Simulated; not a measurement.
Neutral californium inside a hard spherical wall (all orbitals vanish at R), configuration held at [Rn] 5f10 7s2 and not refilled when levels cross. Method: scalar-relativistic Kohn-Sham, PBE, spin-unpolarised, spherical densities, finite nucleus; Fermi nuclear charge, rms radius 5.84 fm (estimated from 0.836 A^(1/3) + 0.57 fm); computed with a radial shooting solver on a logarithmic mesh with Libxc functionals. Eigenvalues in eV, with the zero of energy where the potential of the charges vanishes at infinity; a dash marks a level that is unbound or too diffuse for the functional's potential to be trusted. A positive occupied level is held by the wall or, in an anion where self-interaction has pushed it up, behind a barrier. The pressure on the wall is -dE/dV.

\begin{tabular}{lrrrrrrrrr}
R (bohr) & E (hartree) & kinetic (hartree) & e(6s) & e(6p) & e(5f) & e(7s) & e(7p, empty) & e(6d, empty) & pressure (GPa) \\ \hline
free & -32912.9520 & 39784.224 & -56.087 & -24.165 & -4.094 & -3.964 & -0.878 & -0.771 & 0 \\
20 & -32912.9520 & 39784.224 & -56.087 & -24.165 & -4.094 & -3.964 & -0.876 & -0.771 & < 0.0001 \\
15 & -32912.9520 & 39784.224 & -56.086 & -24.163 & -4.092 & -3.962 & -0.850 & -0.765 & 0.000119 \\
6 & -32912.8570 & 39784.768 & -54.120 & -22.261 & -2.154 & -1.627 & 4.190 & 1.552 & 6.11 \\
5 & -32912.6870 & 39785.548 & -52.399 & -20.662 & -0.420 & 1.369 & 9.535 & 3.780 & 26.6 \\
4 & -32912.1018 & 39788.146 & -48.600 & -17.163 & 3.570 & 9.762 & 23.084 & 9.097 & 159 \\
3.5 & -32911.2684 & 39791.817 & -44.680 & -13.376 & 7.886 & 19.856 & 37.986 & 14.925 & 468 \\
3 & -32909.2726 & 39800.325 & -37.563 & -5.889 & 16.002 & 40.516 & 66.225 & 26.247 & 1600 \\
2 & -32886.8468 & 39884.106 & 11.611 & 55.447 & 67.685 & 201.70 & 261.45 & 113.25 & 35100 \\
\end{tabular}

Time and hardware: 9 timed runs behind this needed 0.16 to 0.35 s of wall time each (median 0.24 s), on one thread (processor not recorded).
